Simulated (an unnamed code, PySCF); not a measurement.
Caution: the highest occupied level lies above zero, so the state may not be bound. This triplet is an excited state, 2.03 eV above the relaxed singlet at the level frozen-core CCSD(T)/aug-cc-pVTZ // B3LYP-D3(BJ)/def2-SVPD (unnamed code).

B3LYP has the VWN-RPA correlation part, as in Gaussian. 

Z-matrix (Å, degrees):
```
N
H 1 1.0240
H 1 1.0240 2 109.32
B 1 1.4625 2 120.67 3 146.77
F 4 1.4451 1 123.74 2 -71.51
```
Charge -1, spin multiplicity 3.

Problem. What is the computed highest occupied spin orbital and total energy (B3LYP-D3(BJ)/def2-TZVPD // B3LYP-D3(BJ)/def2-SVPD in PySCF)?

Solution. 
* **highest occupied spin orbital**: 2.79 eV
* **total energy**: -180.7023 Ha
